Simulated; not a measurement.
Question: The table gives one normalised radial function P(r) = r R(r) of Pu62+ in [Ar] 3d10 4s2 4p2 (r in bohr). Method: scalar-relativistic Kohn-Sham, PBE, spin-polarised, spherical densities, finite nucleus; open shells are filled with parallel spins first (spin-orbit coupling, left out, can overturn this in heavy ions); Fermi nuclear charge, rms radius 5.8948 fm; computed with a radial shooting solver on a logarithmic mesh with Libxc functionals.

r,P
0.0006788,0.0000
0.0007593,0.0001
0.0008561,0.0001
0.0009653,0.0001
0.001088,0.0002
0.001217,0.0002
0.001373,0.0003
0.001547,0.0004
0.001745,0.0005
0.001967,0.0007
0.0022,0.0010
0.002481,0.0013
0.002797,0.0018
0.003154,0.0025
0.003528,0.0033
0.003977,0.0045
0.004485,0.0062
0.005056,0.0085
0.005701,0.0116
0.006377,0.0155
0.00719,0.0211
0.008106,0.0287
0.00914,0.0390
0.01022,0.0517
0.01153,0.0697
0.013,0.0936
0.01465,0.1251
0.01652,0.1664
0.01848,0.2159
0.02083,0.2836
0.02349,0.3695
0.02649,0.4771
0.02963,0.6003
0.0334,0.7592
0.03766,0.9482
0.04246,1.1672
0.04788,1.4141
0.05355,1.6642
0.06038,1.9438
0.06808,2.2204
0.07676,2.4745
0.08585,2.6708
0.0968,2.8142
0.1091,2.8660
0.1231,2.8101
0.1387,2.6412
0.1552,2.3892
0.175,2.0397
0.1973,1.6424
0.2224,1.2386
0.2488,0.8909
0.2805,0.5779
0.3163,0.3415
0.3566,0.1816
0.4021,0.0857
0.4497,0.0377
0.5071,0.0135
0.5717,0.0041
0.6446,0.0010
0.721,0.0002
0.8129,0.0000
0.9166,0.0000

Which n and l does it have? It may be an empty orbital.

Answer: n = 3, l = 2: the number of nodes gives n - l - 1 = 0, the rise at small r (about r^(l+1), flatter next to the nucleus through relativity) gives l, and the extent must fit the shell. The curve is that of 3d up; the table hardly tells the two spins apart. 3d up: eigenvalue -7417.3 eV, 0 radial nodes, <r> = 0.131 bohr, 90 % of the charge inside 0.201 bohr.

The run behind this took 0.17 s on one thread (processor not recorded).
